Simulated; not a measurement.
Am57+, configuration [Kr] 4d2. All-electron calculation, scalar-relativistic Kohn-Sham, LDA (Slater exchange, VWN5 correlation), spin-polarised, spherical densities, finite nucleus; open shells are filled with parallel spins first (spin-orbit coupling, left out, can overturn this in heavy ions); Fermi nuclear charge, rms radius 5.9048 fm. Program: a radial shooting solver on a logarithmic mesh with Libxc functionals.

Unscreened Slater integrals over Kohn-Sham orbitals (eV). They are taken over the spin-up orbitals.

integral,value
"F0(4d,4d)",83.941
"F2(4d,4d)",42.563
"F4(4d,4d)",29.054
"F0(4d,4p)",83.364
"F2(4d,4p)",42.399
"G1(4d,4p)",52.364
"G3(4d,4p)",33.682
"F0(4d,4s)",85.414
"G2(4d,4s)",42.372
"F0(4d,3d)",107.02
"F2(4d,3d)",32.775
"F4(4d,3d)",16.692
"G0(4d,3d)",10.294
"G2(4d,3d)",13.377
"G4(4d,3d)",10.620
"F0(4p,4p)",83.084
"F2(4p,4p)",42.972
"F0(4p,4s)",85.038
"G1(4p,4s)",56.691
"F0(4p,3d)",105.02
"F2(4p,3d)",30.875
"G1(4p,3d)",9.9530
"G3(4p,3d)",10.150
"F0(4s,4s)",87.246
"F0(4s,3d)",108.79
"G2(4s,3d)",10.832
"F0(3d,3d)",189.15
"F2(3d,3d)",97.000
"F4(3d,3d)",62.559

Derived for the open shells (J is the average intra-shell exchange parameter used in DFT+U). 4d: Racah B = F2/49 - 5 F4/441 = 0.5392 eV, C = 35 F4/441 = 2.306 eV, C/B = 4.28, F4/F2 = 0.683, J = (F2 + F4)/14 = 5.115 eV.

The calculation behind this took 0.18 s (wall time) on one thread (processor not recorded).
